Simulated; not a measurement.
All-electron atom: Th+ in [Rn] 6d1 7s2 (the NIST ground configuration). Method: scalar-relativistic Kohn-Sham, TASK exchange with Perdew-Wang LDA correlation, spin-polarised, spherical densities, finite nucleus; open shells are filled with parallel spins first (spin-orbit coupling, left out, can overturn this in heavy ions); meta-GGA in the generalised Kohn-Sham scheme; Fermi nuclear charge, rms radius 5.7848 fm; computed with a radial shooting solver on a logarithmic mesh with Libxc functionals.

Local quantities along the radius. ELF = 1/(1 + alpha^2) is the electron localisation function; alpha = (tau - tau_W)/tau_unif compares the Pauli kinetic energy density with that of the uniform gas (summed over spins). tau is taken from the large components.

```
   r/bohr * ELF (the largest magnitude, 1, reaches the edge; | marks zero)
  0.00107 |                                                      *
 0.001255 |                                                      *
 0.001473 |                                                      *
 0.001729 |                                                      *
 0.002029 |                                                      *
 0.002381 |                                                      *
 0.002816 |                                                      *
 0.003305 |                                                      *
 0.003879 |                                                      *
 0.004552 |                                                      *
 0.005341 |                                                     *
 0.006268 |                                                     *
 0.007415 |                                                    *
 0.008701 |                                                  *
  0.01021 |                                              *
  0.01198 |                                       *
  0.01406 |                              *
   0.0165 |                      *
  0.01937 |                  *
  0.02291 |                   *
  0.02688 |                         *
  0.03155 |                                 *
  0.03702 |                                      *
  0.04344 |                                        *
  0.05098 |                                     *
  0.06031 |                            *
  0.07077 |                    *
  0.08305 |                   *
  0.09746 |                           *
   0.1144 |                                   *
   0.1342 |                                      *
   0.1588 |                               *
   0.1863 |                   *
   0.2187 |                *
   0.2566 |                           *
   0.3011 |                                     *
   0.3534 |                                      *
    0.418 |                              *
   0.4905 |                   *
   0.5756 |                  *
   0.6755 |                             *
   0.7927 |                                   *
   0.9303 |                               *
    1.092 |                      *
    1.291 |                   *
    1.515 |                           *
    1.778 |                                 *
    2.087 |                              *
    2.449 |                     *
    2.874 |              *
      3.4 |                   *
     3.99 |                             *
    4.682 |                                   *
    5.494 |                                  *
    6.448 |                          *
    7.566 |          *
    8.951 | *
     10.5 *
```

On this mesh the ELF has minima near r = 0.019, 0.083, 0.22, 0.58, 1.3, 2.9 bohr, which separate the shells, and maxima near 0.043 (0.74), 0.13 (0.71), 0.35 (0.71), 0.79 (0.66), 1.8 (0.62), 4.7 (0.65).

Cost: the calculation behind this took 0.48 s (wall time) on one thread (processor not recorded).
